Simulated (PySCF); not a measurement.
Computed with PySCF 2.14.0 with B3LYP-D3(BJ)/def2-TZVP // r2SCAN-D4/def2-SVP. All species are isolated molecules in the gas phase. B3LYP has the VWN-RPA correlation part, as in Gaussian. 

Reference species: [W(F)6] (neutral, multiplicity 1).

```yaml
charge on the central atom (Mulliken): 1.84 e
LUMO: -5.00 eV
coordination_number: 6
```

After one change: the charge on the central atom (Mulliken) falls by 0.39 e; the LUMO rises by 1.48 eV; the coordination number is nearly the same.

**Question.** Which change was made? The new species is one of these.
A. [W(F)2(CH3)4]
B. [W(F)3(CH3)3]
C. [W(F)(CH3)5]
D. [W(F)5(CH3)]

**Answer.** B, [W(F)3(CH3)3]
